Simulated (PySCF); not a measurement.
## Electron correlation in Np (neptunium, neutral)

[Rn] 5f4 6d1 7s2, one real determinant. All numbers are calculated (PySCF 2.14, the spin-free X2C one-electron Hamiltonian (Gaussian nucleus), in cc-pVDZ-X2C). Frozen: [Kr] 4d10 4f14; 33 electrons correlated.

MP2 pair energies summed by pair of shells (mhartree):

```tsv
pair	energy	share (%)
5d-5d	-148.84	18.2
5d-6p	-108.36	13.3
5f-6p	-102.87	12.6
6p-6p	-92.53	11.3
5d-5f	-85.29	10.4
6p-7s	-32.43	4.0
5d-6s	-28.83	3.5
5p-5d	-27.75	3.4
6s-6p	-26.33	3.2
5f-5f	-24.17	3.0
6p-6d	-19.95	2.4
5f-6s	-15.29	1.9
7s-7s	-14.02	1.7
5f-7s	-13.37	1.6
5p-5p	-9.44	1.2
6d-7s	-9.29	1.1
5f-6d	-8.98	1.1
5p-5f	-7.57	0.9
5d-7s	-7.42	0.9
5p-6p	-6.72	0.8
5d-6d	-5.13	0.6
5s-5d	-4.60	0.6
5p-6s	-4.30	0.5
6s-6s	-4.17	0.5
5s-5p	-2.35	0.3
6s-6d	-1.86	0.2
6s-7s	-1.46	0.2
5s-5f	-0.88	0.1
5s-6p	-0.67	0.1
5s-5s	-0.57	0.1
```

Total MP2 correlation energy: -816.37 mhartree.

Same-spin part -315.60 and opposite-spin part -500.77 mhartree; SCS-MP2 scales them by 1/3 and 6/5 to -706.13 mhartree.

The reference is one real determinant that mixes LS terms of this configuration.

This basis was not built for core-valence correlation, so the inner-shell part is incomplete.
